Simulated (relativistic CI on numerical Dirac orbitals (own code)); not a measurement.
# Inner-shell lines of Bh XCVII

Computed by Dirac-Coulomb-Breit CI, orbitals from a KLI potential per configuration, model QED (radiative potential, 1s self-energy scaled to tabulated hydrogen-like ionisation energies), unscaled Slater integrals (own radial code, finite nucleus).

Configuration list (outside the closed core 2s2 2p6): 1s²3s, 1s3s3p, 1s3s4p, 1s3p², 1s²3p, 1s3p4p. Levels of other configurations are missing.

The table holds the strongest lines. The upper levels have an inner-shell vacancy. Auger decay, open to those above the ionisation limit, is not computed, and radiative decays to configurations outside the model are missing too. Absolute energies can be off by a few tenths of a per cent, so close lines can change order. LS names give the leading component, which can be well under half, for lower levels too. Brackets number the levels in order of energy.

| λ (Å) | Upper | Lower | A (s⁻¹) | gA (s⁻¹) |
| --- | --- | --- | --- | --- |
| 0.07645 | 1s3s3p ⁴P°3/2 [4] | 1s²3s ²S1/2 [1] | 9.95e+15 | 3.98e+16 |
| 0.0764472 | 1s3p² ⁴P1/2 [7] | 1s²3p ²P°1/2 [2] | 1.52e+16 | 3.03e+16 |
| 0.0764259 | 1s3p² ⁴P3/2 [12] | 1s²3p ²P°3/2 [3] | 9.27e+15 | 3.71e+16 |
| 0.0764257 | 1s3p² ²D5/2 [13] | 1s²3p ²P°3/2 [3] | 1.01e+16 | 6.04e+16 |
| 0.0764221 | 1s3p² ²P1/2 [14] | 1s²3p ²P°3/2 [3] | 1.01e+16 | 2.03e+16 |
| 0.07532 | 1s3p² ⁴P3/2 [12] | 1s²3p ²P°1/2 [2] | 7.17e+15 | 2.87e+16 |
| 0.0753163 | 1s3p² ²P1/2 [14] | 1s²3p ²P°1/2 [2] | 2.21e+16 | 4.42e+16 |
| 0.0752978 | 1s3s3p ²P°3/2 [9] | 1s²3s ²S1/2 [1] | 1.88e+16 | 7.52e+16 |
| 0.0752934 | 1s3p² ²D3/2 [15] | 1s²3p ²P°1/2 [2] | 1.49e+16 | 5.96e+16 |
| 0.075282 | 1s3p² ⁴P5/2 [16] | 1s²3p ²P°3/2 [3] | 5.61e+15 | 3.36e+16 |
| 0.0752813 | 1s3s3p ²P°1/2 [10] | 1s²3s ²S1/2 [1] | 2.18e+16 | 4.36e+16 |
| 0.07527 | 1s3p² ²P3/2 [17] | 1s²3p ²P°3/2 [3] | 3.31e+16 | 1.32e+17 |
| 0.0752611 | 1s3p² ²S1/2 [18] | 1s²3p ²P°3/2 [3] | 1.66e+16 | 3.32e+16 |
| 0.0726914 | 1s3p4p ²D5/2 [33] | 1s²3p ²P°3/2 [3] | 3.62e+15 | 2.17e+16 |
| 0.0723068 | 1s3p4p ²D3/2 [30] | 1s²3p ²P°1/2 [2] | 4.80e+15 | 1.92e+16 |
| 0.0723054 | 1s3p4p ²P1/2 [31] | 1s²3p ²P°1/2 [2] | 9.23e+15 | 1.85e+16 |
| 0.0722862 | 1s3s4p ²P°3/2 [26] | 1s²3s ²S1/2 [1] | 5.72e+15 | 2.29e+16 |
| 0.0722836 | 1s3s4p ²P°1/2 [27] | 1s²3s ²S1/2 [1] | 9.20e+15 | 1.84e+16 |
| 0.0722646 | 1s3p4p ²D5/2 [40] | 1s²3p ²P°3/2 [3] | 6.15e+15 | 3.69e+16 |
| 0.0722552 | 1s3p4p ²P3/2 [42] | 1s²3p ²P°3/2 [3] | 5.64e+15 | 2.26e+16 |

Run time: the calculation behind this needed 0.17 s on one thread (processor not recorded).
